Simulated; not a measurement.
The praseodymium ion Pr4+, configuration [Xe] 5d1 (not the ground configuration).

Method: Dirac Kohn-Sham, BP86, spin-unpolarised, spherical densities, finite nucleus; open shells are shared between the two j in proportion to 2j + 1; Fermi nuclear charge, rms radius 4.8919 fm; computed with a radial shooting solver on a logarithmic mesh with Libxc functionals.

Energy parts (eV):
total: -251437.62
kinetic: 270449.38
electron-nucleus: -610261.66
Hartree: 94248.44
exchange-correlation: -5873.78

Orbitals (lengths in bohr, moments of r in powers of bohr; <r^-3> diverges for s and p1/2):
| orbital | occ. | eigenvalue (eV) | <r^-3> | <r^4> |
|---|---|---|---|---|
| 1s1/2 | 2 | -41839.92 | - | 1.645e-06 |
| 2s1/2 | 2 | -6779.780 | - | 0.0002692 |
| 2p1/2 | 2 | -6410.972 | - | 0.0001689 |
| 2p3/2 | 4 | -5928.731 | 7509 | 0.0002123 |
| 3s1/2 | 2 | -1514.222 | - | 0.01087 |
| 3p1/2 | 2 | -1357.311 | - | 0.01008 |
| 3p3/2 | 4 | -1261.841 | 1528 | 0.01197 |
| 3d3/2 | 4 | -987.7510 | 251.5 | 0.009079 |
| 3d5/2 | 6 | -967.2057 | 227.9 | 0.009578 |
| 4s1/2 | 2 | -349.7567 | - | 0.2679 |
| 4p1/2 | 2 | -290.6933 | - | 0.3093 |
| 4p3/2 | 4 | -269.5797 | 339.6 | 0.3638 |
| 4d3/2 | 4 | -172.1749 | 47.39 | 0.5273 |
| 4d5/2 | 6 | -168.3766 | 42.57 | 0.5545 |
| 4f5/2 | 0 | -56.6086 | 6.100 | 1.907 |
| 4f7/2 | 0 | -56.1126 | 5.956 | 1.957 |
| 5s1/2 | 2 | -84.9846 | - | 6.882 |
| 5p1/2 | 2 | -67.2839 | - | 9.996 |
| 5p3/2 | 4 | -63.5420 | 60.13 | 11.70 |
| 5d3/2 | 0.4 | -38.2309 | 6.165 | 30.45 |
| 5d5/2 | 0.6 | -37.7408 | 5.545 | 31.79 |
| 6s1/2 | 0 | -30.6562 | - | 132.8 |

The highest occupied level is 5d5/2 at -37.741 eV. The configuration is held as typed, so some empty levels lie below it. The electron density at the nucleus is 4.172e+05 e/bohr^3. Summed over all electrons, <r^2> = 36.61 bohr^2, which gives a Langevin (diamagnetic) susceptibility term of -29 x 10^-6 cm^3/mol.

Cost: the run behind this took 0.14 s of wall time on one thread of Arm Neoverse V2. The host was shared with other jobs.
